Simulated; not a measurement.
Input:

Input:
```yaml
crystal:
  periodic: [false, false, false]
  atoms:
    - {symbol: Ca, position_ang: [0.00000000, 0.00000000, 0.00000000]}
basis:
  gaussian:
    orbitals: def2-TZVPD
hamiltonian:
  xc: {name: PBE0}
total_charge: -1
magnetization: {spin_polarized: true, initial_magnetization: 1}
scf: {lower_state_search: full}
```

**Question.** Which total energy does the run end on?

**Answer.** -677.37324 Eh (PBE0/def2-TZVPD). The basis has 36 functions.
